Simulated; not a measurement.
Species: Nd24+. Configuration: [Kr].

Calculated with a radial shooting solver on a logarithmic mesh with Libxc functionals: Dirac Kohn-Sham, PBE, spin-unpolarised, spherical densities, point nucleus.

Energy parts (eV):
total: -255017.70
kinetic: 275646.96
electron-nucleus: -595859.16
Hartree: 70529.84
exchange-correlation: -5335.34

Orbitals (lengths in bohr, moments of r in powers of bohr; <r^-3> diverges for s and p1/2; r(max) is where P^2 peaks):
orbital  occ.  eigenvalue (eV)      <r^4>  <r^-3>   r(max)  small-component weight
1s1/2       2        -44106.42  1.526e-06       -  0.01509                4.95e-02
2s1/2       2        -7752.946  0.0002468       -  0.08562                1.08e-02
2p1/2       2        -7375.988  0.0001544       -  0.06507                1.09e-02
2p3/2       4        -6855.357  0.0001956    7960  0.07051                1.02e-02
3s1/2       2        -2231.945   0.009517       -   0.2428                3.42e-03
3p1/2       2        -2072.221   0.008715       -   0.2296                3.36e-03
3p3/2       4        -1966.043    0.01035    1672   0.2411                3.17e-03
3d3/2       4        -1691.174   0.007552   278.3   0.1923                3.05e-03
3d5/2       6        -1667.970   0.007964   251.4   0.1956                3.00e-03
4s1/2       2        -934.5488     0.1701       -   0.5399                1.29e-03
4p1/2       2        -870.6646     0.1801       -   0.5413                1.24e-03
4p3/2       4        -841.2629     0.2045   470.0   0.5611                1.19e-03

The highest occupied level is 4p3/2 at -841.26 eV. The density falls to 0.001 e/bohr^3 at r = 1.40 bohr. Summed over all electrons, <r^2> = 4.313 bohr^2, which gives a Langevin (diamagnetic) susceptibility term of -3.42 x 10^-6 cm^3/mol. For comparison, the ionisation energy in NIST's Atomic Spectra Database is 859 eV (theoretical). In exact Kohn-Sham theory the highest level is minus the ionisation energy, but local and semilocal functionals leave it too shallow, through self-interaction and a potential that decays too fast; potentials with the right tail come closer.

Time and hardware: the run behind this needed 0.1 s on one thread (processor not recorded).
